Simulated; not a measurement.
## Molecular dynamics of C$_{4}$H$_{15}$NO$_{2}$Si$_{2}$

The input (input.yaml):

```yaml
crystal:
  periodic: [false, false, false]
  atoms:
    - { symbol: Si, position_ang: [-0.216646, 0.009207, 0.017222] }
    - { symbol: "N", position_ang: [0.048887, -0.324879, 1.746728] }
    - { symbol: C, position_ang: [-1.176813, -0.300332, 2.588099] }
    - { symbol: H, position_ang: [-1.978903, -0.864173, 2.087145] }
    - { symbol: H, position_ang: [-0.974945, -0.77842, 3.561787] }
    - { symbol: H, position_ang: [-1.554865, 0.721801, 2.795097] }
    - { symbol: C, position_ang: [1.121709, 0.4829, 2.385325] }
    - { symbol: H, position_ang: [1.414992, 0.027509, 3.3466] }
    - { symbol: H, position_ang: [2.005605, 0.504149, 1.729283] }
    - { symbol: H, position_ang: [0.825171, 1.531142, 2.594031] }
    - { symbol: O, position_ang: [1.315591, -0.126763, -0.730353] }
    - { symbol: C, position_ang: [1.999317, -1.376395, -0.46058] }
    - { symbol: H, position_ang: [1.684197, -2.189221, -1.147456] }
    - { symbol: H, position_ang: [3.081044, -1.212648, -0.626178] }
    - { symbol: H, position_ang: [1.87046, -1.745795, 0.576576] }
    - { symbol: Si, position_ang: [-0.994984, 2.046303, -0.583782] }
    - { symbol: H, position_ang: [-2.315301, 2.268566, -0.045472] }
    - { symbol: H, position_ang: [-0.132623, 3.089879, -0.08392] }
    - { symbol: H, position_ang: [-1.066019, 2.169457, -2.019724] }
    - { symbol: O, position_ang: [-1.406876, -1.102455, -0.503674] }
    - { symbol: C, position_ang: [-1.129016, -2.481603, -0.152318] }
    - { symbol: H, position_ang: [-0.626106, -2.603982, 0.82766] }
    - { symbol: H, position_ang: [-2.093896, -3.021443, -0.104555] }
    - { symbol: H, position_ang: [-0.506979, -2.993703, -0.91564] }
basis:
  gaussian: { orbitals: STO-3G }
hamiltonian:
  xc: pbe0
md:
  timestep: 0.5
  n_steps: 65
  ensemble: nve
  temperature: 200.0
  initial_velocities: maxwell_boltzmann
  seed: 493038
  masses: [{ species: H, mass: 2.014 }]
```

Run as:

```bash
$ dft run input.yaml --threads 1 --pin off --max-ram 2048MiB --backend cpu --events-out ev --progress --plain --runs-dir out
```

It starts from a relaxed structure.

Output, in part (step lines, the closing report, with atoms numbered from 0):

```
md step     0: t =     0.00 fs  T =   200.0 K  F+E_penalty+E_count = -25406.77882909 eV  E_kin = 0.568744 eV  conserved = -25406.21008509 eV  (23 SCF iters)
md step     1: t =     0.50 fs  T =   196.4 K  F+E_penalty+E_count = -25406.76838677 eV  E_kin = 0.558384 eV  conserved = -25406.21000283 eV  (28 SCF iters)
md step     2: t =     1.00 fs  T =   186.0 K  F+E_penalty+E_count = -25406.73871032 eV  E_kin = 0.528973 eV  conserved = -25406.20973740 eV  (28 SCF iters)
md step     3: t =     1.50 fs  T =   170.5 K  F+E_penalty+E_count = -25406.69404804 eV  E_kin = 0.484715 eV  conserved = -25406.20933330 eV  (21 SCF iters)
md step     4: t =     2.00 fs  T =   151.9 K  F+E_penalty+E_count = -25406.64081028 eV  E_kin = 0.431942 eV  conserved = -25406.20886867 eV  (21 SCF iters)
md step     5: t =     2.50 fs  T =   132.9 K  F+E_penalty+E_count = -25406.58633932 eV  E_kin = 0.377900 eV  conserved = -25406.20843937 eV  (20 SCF iters)
md step     6: t =     3.00 fs  T =   115.8 K  F+E_penalty+E_count = -25406.53741568 eV  E_kin = 0.329283 eV  conserved = -25406.20813276 eV  (21 SCF iters)
md step     7: t =     3.50 fs  T =   102.3 K  F+E_penalty+E_count = -25406.49888104 eV  E_kin = 0.290875 eV  conserved = -25406.20800612 eV  (21 SCF iters)
md step     8: t =     4.00 fs  T =    93.1 K  F+E_penalty+E_count = -25406.47275125 eV  E_kin = 0.264682 eV  conserved = -25406.20806882 eV  (21 SCF iters)
md step     9: t =     4.50 fs  T =    87.8 K  F+E_penalty+E_count = -25406.45807357 eV  E_kin = 0.249793 eV  conserved = -25406.20828047 eV  (22 SCF iters)
md step    10: t =     5.00 fs  T =    85.4 K  F+E_penalty+E_count = -25406.45153981 eV  E_kin = 0.242972 eV  conserved = -25406.20856768 eV  (21 SCF iters)
md step    11: t =     5.50 fs  T =    84.3 K  F+E_penalty+E_count = -25406.44862161 eV  E_kin = 0.239774 eV  conserved = -25406.20884720 eV  (21 SCF iters)
md step    12: t =     6.00 fs  T =    82.9 K  F+E_penalty+E_count = -25406.44486941 eV  E_kin = 0.235821 eV  conserved = -25406.20904876 eV  (21 SCF iters)
md step    13: t =     6.50 fs  T =    80.1 K  F+E_penalty+E_count = -25406.43702487 eV  E_kin = 0.227896 eV  conserved = -25406.20912923 eV  (22 SCF iters)
md step    14: t =     7.00 fs  T =    75.5 K  F+E_penalty+E_count = -25406.42371807 eV  E_kin = 0.214640 eV  conserved = -25406.20907784 eV  (22 SCF iters)
md step    15: t =     7.50 fs  T =    69.2 K  F+E_penalty+E_count = -25406.40566553 eV  E_kin = 0.196755 eV  conserved = -25406.20891094 eV  (22 SCF iters)
md step    16: t =     8.00 fs  T =    62.2 K  F+E_penalty+E_count = -25406.38541724 eV  E_kin = 0.176750 eV  conserved = -25406.20866750 eV  (22 SCF iters)
md step    17: t =     8.50 fs  T =    55.7 K  F+E_penalty+E_count = -25406.36675248 eV  E_kin = 0.158354 eV  conserved = -25406.20839859 eV  (21 SCF iters)
md step    18: t =     9.00 fs  T =    51.2 K  F+E_penalty+E_count = -25406.35386937 eV  E_kin = 0.145710 eV  conserved = -25406.20815906 eV  (22 SCF iters)
md step    19: t =     9.50 fs  T =    50.1 K  F+E_penalty+E_count = -25406.35051335 eV  E_kin = 0.142515 eV  conserved = -25406.20799844 eV  (22 SCF iters)
md step    20: t =    10.00 fs  T =    53.2 K  F+E_penalty+E_count = -25406.35919552 eV  E_kin = 0.151244 eV  conserved = -25406.20795120 eV  (24 SCF iters)
md step    21: t =    10.50 fs  T =    60.7 K  F+E_penalty+E_count = -25406.38064454 eV  E_kin = 0.172614 eV  conserved = -25406.20803040 eV  (21 SCF iters)
md step    22: t =    11.00 fs  T =    72.2 K  F+E_penalty+E_count = -25406.41359658 eV  E_kin = 0.205371 eV  conserved = -25406.20822554 eV  (20 SCF iters)
md step    23: t =    11.50 fs  T =    86.7 K  F+E_penalty+E_count = -25406.45496270 eV  E_kin = 0.246458 eV  conserved = -25406.20850466 eV  (21 SCF iters)
md step    24: t =    12.00 fs  T =   102.5 K  F+E_penalty+E_count = -25406.50033497 eV  E_kin = 0.291514 eV  conserved = -25406.20882064 eV  (21 SCF iters)
md step    25: t =    12.50 fs  T =   118.0 K  F+E_penalty+E_count = -25406.54472716 eV  E_kin = 0.335605 eV  conserved = -25406.20912210 eV  (22 SCF iters)
md step    26: t =    13.00 fs  T =   131.5 K  F+E_penalty+E_count = -25406.58340127 eV  E_kin = 0.374042 eV  conserved = -25406.20935933 eV  (21 SCF iters)
md step    27: t =    13.50 fs  T =   141.8 K  F+E_penalty+E_count = -25406.61264661 eV  E_kin = 0.403152 eV  conserved = -25406.20949491 eV  (22 SCF iters)
md step    28: t =    14.00 fs  T =   148.0 K  F+E_penalty+E_count = -25406.63037457 eV  E_kin = 0.420866 eV  conserved = -25406.20950852 eV  (22 SCF iters)
md step    29: t =    14.50 fs  T =   150.2 K  F+E_penalty+E_count = -25406.63643106 eV  E_kin = 0.427030 eV  conserved = -25406.20940144 eV  (22 SCF iters)
md step    30: t =    15.00 fs  T =   148.9 K  F+E_penalty+E_count = -25406.63255352 eV  E_kin = 0.423352 eV  conserved = -25406.20920127 eV  (22 SCF iters)
md step    31: t =    15.50 fs  T =   145.2 K  F+E_penalty+E_count = -25406.62193595 eV  E_kin = 0.412980 eV  conserved = -25406.20895600 eV  (22 SCF iters)
md step    32: t =    16.00 fs  T =   140.6 K  F+E_penalty+E_count = -25406.60846299 eV  E_kin = 0.399736 eV  conserved = -25406.20872657 eV  (22 SCF iters)
md step    33: t =    16.50 fs  T =   136.2 K  F+E_penalty+E_count = -25406.59575597 eV  E_kin = 0.387185 eV  conserved = -25406.20857074 eV  (22 SCF iters)
md step    34: t =    17.00 fs  T =   132.8 K  F+E_penalty+E_count = -25406.58627372 eV  E_kin = 0.377747 eV  conserved = -25406.20852660 eV  (22 SCF iters)
md step    35: t =    17.50 fs  T =   130.9 K  F+E_penalty+E_count = -25406.58072871 eV  E_kin = 0.372130 eV  conserved = -25406.20859901 eV  (22 SCF iters)
md step    36: t =    18.00 fs  T =   129.8 K  F+E_penalty+E_count = -25406.57801201 eV  E_kin = 0.369254 eV  conserved = -25406.20875828 eV  (21 SCF iters)
md step    37: t =    18.50 fs  T =   129.0 K  F+E_penalty+E_count = -25406.57565410 eV  E_kin = 0.366705 eV  conserved = -25406.20894952 eV  (21 SCF iters)
md step    38: t =    19.00 fs  T =   127.1 K  F+E_penalty+E_count = -25406.57067162 eV  E_kin = 0.361561 eV  conserved = -25406.20911092 eV  (22 SCF iters)
md step    39: t =    19.50 fs  T =   123.5 K  F+E_penalty+E_count = -25406.56052477 eV  E_kin = 0.351332 eV  conserved = -25406.20919292 eV  (22 SCF iters)
md step    40: t =    20.00 fs  T =   117.7 K  F+E_penalty+E_count = -25406.54389665 eV  E_kin = 0.334726 eV  conserved = -25406.20917043 eV  (22 SCF iters)
md step    41: t =    20.50 fs  T =   109.7 K  F+E_penalty+E_count = -25406.52109744 eV  E_kin = 0.312051 eV  conserved = -25406.20904660 eV  (22 SCF iters)
md step    42: t =    21.00 fs  T =   100.3 K  F+E_penalty+E_count = -25406.49402988 eV  E_kin = 0.285182 eV  conserved = -25406.20884834 eV  (22 SCF iters)
md step    43: t =    21.50 fs  T =    90.4 K  F+E_penalty+E_count = -25406.46577711 eV  E_kin = 0.257159 eV  conserved = -25406.20861781 eV  (24 SCF iters)
md step    44: t =    22.00 fs  T =    81.4 K  F+E_penalty+E_count = -25406.43994688 eV  E_kin = 0.231545 eV  conserved = -25406.20840167 eV  (21 SCF iters)
md step    45: t =    22.50 fs  T =    74.4 K  F+E_penalty+E_count = -25406.41993456 eV  E_kin = 0.211693 eV  conserved = -25406.20824173 eV  (22 SCF iters)
md step    46: t =    23.00 fs  T =    70.4 K  F+E_penalty+E_count = -25406.40825700 eV  E_kin = 0.200090 eV  conserved = -25406.20816728 eV  (22 SCF iters)
md step    47: t =    23.50 fs  T =    69.6 K  F+E_penalty+E_count = -25406.40608213 eV  E_kin = 0.197892 eV  conserved = -25406.20819048 eV  (21 SCF iters)
md step    48: t =    24.00 fs  T =    72.0 K  F+E_penalty+E_count = -25406.41303426 eV  E_kin = 0.204730 eV  conserved = -25406.20830434 eV  (21 SCF iters)
md step    49: t =    24.50 fs  T =    76.9 K  F+E_penalty+E_count = -25406.42730094 eV  E_kin = 0.218816 eV  conserved = -25406.20848529 eV  (20 SCF iters)
md step    50: t =    25.00 fs  T =    83.4 K  F+E_penalty+E_count = -25406.44600233 eV  E_kin = 0.237304 eV  conserved = -25406.20869879 eV  (22 SCF iters)
md step    51: t =    25.50 fs  T =    90.3 K  F+E_penalty+E_count = -25406.46573533 eV  E_kin = 0.256827 eV  conserved = -25406.20890810 eV  (21 SCF iters)
md step    52: t =    26.00 fs  T =    96.4 K  F+E_penalty+E_count = -25406.48317242 eV  E_kin = 0.274095 eV  conserved = -25406.20907757 eV  (22 SCF iters)
md step    53: t =    26.50 fs  T =   100.7 K  F+E_penalty+E_count = -25406.49561952 eV  E_kin = 0.286438 eV  conserved = -25406.20918119 eV  (22 SCF iters)
md step    54: t =    27.00 fs  T =   102.8 K  F+E_penalty+E_count = -25406.50143976 eV  E_kin = 0.292236 eV  conserved = -25406.20920389 eV  (22 SCF iters)
md step    55: t =    27.50 fs  T =   102.4 K  F+E_penalty+E_count = -25406.50029842 eV  E_kin = 0.291156 eV  conserved = -25406.20914270 eV  (22 SCF iters)
md step    56: t =    28.00 fs  T =    99.9 K  F+E_penalty+E_count = -25406.49320162 eV  E_kin = 0.284193 eV  conserved = -25406.20900882 eV  (22 SCF iters)
md step    57: t =    28.50 fs  T =    96.2 K  F+E_penalty+E_count = -25406.48231330 eV  E_kin = 0.273487 eV  conserved = -25406.20882623 eV  (22 SCF iters)
md step    58: t =    29.00 fs  T =    92.1 K  F+E_penalty+E_count = -25406.47056286 eV  E_kin = 0.261933 eV  conserved = -25406.20862999 eV  (22 SCF iters)
md step    59: t =    29.50 fs  T =    88.8 K  F+E_penalty+E_count = -25406.46108121 eV  E_kin = 0.252620 eV  conserved = -25406.20846102 eV  (21 SCF iters)
md step    60: t =    30.00 fs  T =    87.3 K  F+E_penalty+E_count = -25406.45655215 eV  E_kin = 0.248194 eV  conserved = -25406.20835771 eV  (21 SCF iters)
md step    61: t =    30.50 fs  T =    88.0 K  F+E_penalty+E_count = -25406.45861231 eV  E_kin = 0.250267 eV  conserved = -25406.20834546 eV  (21 SCF iters)
md step    62: t =    31.00 fs  T =    91.1 K  F+E_penalty+E_count = -25406.46745818 eV  E_kin = 0.259030 eV  conserved = -25406.20842845 eV  (21 SCF iters)
md step    63: t =    31.50 fs  T =    96.1 K  F+E_penalty+E_count = -25406.48178784 eV  E_kin = 0.273201 eV  conserved = -25406.20858687 eV  (21 SCF iters)
md step    64: t =    32.00 fs  T =   102.1 K  F+E_penalty+E_count = -25406.49911841 eV  E_kin = 0.290337 eV  conserved = -25406.20878102 eV  (20 SCF iters)
md step    65: t =    32.50 fs  T =   108.1 K  F+E_penalty+E_count = -25406.51640265 eV  E_kin = 0.307439 eV  conserved = -25406.20896377 eV  (24 SCF iters)
Total energy: -25406.51642898 eV, -933.6722576096 hartree
Atom 0 at    -0.244394     0.021416     0.031572 Å, force     0.966202     0.248611    -0.077124 eV/Å
Atom 1 at     0.075862    -0.304777     1.765601 Å, force    -0.390161    -0.443488    -0.401691 eV/Å
Atom 2 at    -1.161781    -0.387447     2.607464 Å, force     1.166558     0.474474    -0.379716 eV/Å
Atom 3 at    -1.899071    -0.995767     2.081986 Å, force    -0.278934    -0.397095     0.107868 eV/Å
Atom 4 at    -0.892505    -0.791963     3.589969 Å, force    -0.173613    -0.457169     0.138241 eV/Å
Atom 5 at    -1.605376     0.594090     2.797685 Å, force    -0.346834     0.572755     0.079899 eV/Å
Atom 6 at     1.135705     0.493978     2.433087 Å, force    -0.905157     0.137653    -0.013035 eV/Å
Atom 7 at     1.376496     0.039153     3.408878 Å, force     0.382042    -0.161298    -0.177270 eV/Å
Atom 8 at     2.007765     0.572573     1.770534 Å, force     0.234157    -0.147794     0.183851 eV/Å
Atom 9 at     0.786926     1.512549     2.664303 Å, force     0.075564     0.451477     0.025452 eV/Å
Atom 10 at     1.247460    -0.205928    -0.819744 Å, force     0.288639    -0.185271     0.520087 eV/Å
Atom 11 at     2.049444    -1.366969    -0.416209 Å, force    -0.911007    -0.577579    -0.120284 eV/Å
Atom 12 at     1.732535    -2.286870    -0.964622 Å, force     0.128689     0.278905    -0.214313 eV/Å
Atom 13 at     3.119260    -1.199832    -0.683457 Å, force    -0.384911     0.177122     0.331588 eV/Å
Atom 14 at     1.942258    -1.680397     0.652992 Å, force     0.347359     0.634219    -0.216949 eV/Å
Atom 15 at    -0.992182     2.084905    -0.618445 Å, force     0.725919    -0.240403     0.166089 eV/Å
Atom 16 at    -2.341768     2.259435    -0.115497 Å, force     0.217070     0.246932    -0.117575 eV/Å
Atom 17 at    -0.065393     3.118289    -0.132877 Å, force    -0.636733    -0.390617    -0.047134 eV/Å
Atom 18 at    -0.958586     2.168197    -2.064540 Å, force    -0.210590    -0.004376     0.147439 eV/Å
Atom 19 at    -1.432914    -1.085111    -0.474928 Å, force    -0.234382     0.601062     0.189767 eV/Å
Atom 20 at    -1.110451    -2.449267    -0.174562 Å, force    -1.087941    -0.126607    -0.048089 eV/Å
Atom 21 at    -0.645904    -2.646362     0.790381 Å, force     0.723316     0.107697     0.540519 eV/Å
Atom 22 at    -2.051254    -3.003050    -0.143438 Å, force    -0.659057    -0.295233    -0.010284 eV/Å
Atom 23 at    -0.548003    -2.909786    -0.975590 Å, force     0.963805    -0.503979    -0.607337 eV/Å
Dipole moment:    -0.011690     0.037716     0.290491 e Å
```

All steps were run. The conserved energy stayed within 0.089 meV per atom of its start (net change 0.047 meV per atom), so the integration is sound. A run of 0.033 ps of so small a system gives no equilibrium averages. Limits of this set-up: minimal basis.

The same pairs are bonded in the first frame and the last. Pairs count as bonded within 1.25 times the sum of covalent radii (0.12 Å more for H–H).

Last frame:

```xyz
24
Properties=species:S:1:pos:R:3
Si -0.244 0.021 0.032
N 0.076 -0.305 1.766
C -1.162 -0.387 2.607
H -1.899 -0.996 2.082
H -0.892 -0.792 3.590
H -1.605 0.594 2.798
C 1.136 0.494 2.433
H 1.377 0.039 3.409
H 2.008 0.573 1.770
H 0.787 1.512 2.664
O 1.248 -0.206 -0.820
C 2.049 -1.367 -0.416
H 1.732 -2.287 -0.965
H 3.119 -1.200 -0.683
H 1.942 -1.680 0.653
Si -0.992 2.085 -0.618
H -2.342 2.259 -0.116
H -0.065 3.118 -0.133
H -0.959 2.168 -2.064
O -1.433 -1.085 -0.475
C -1.111 -2.449 -0.175
H -0.646 -2.646 0.790
H -2.051 -3.003 -0.143
H -0.548 -2.910 -0.976
```

The run took 23 min on 1 thread of Intel(R) Xeon(R) Processor @ 2.50GHz (Skylake/Cascade Lake), with other jobs on the host, peak memory 0.23 GiB.
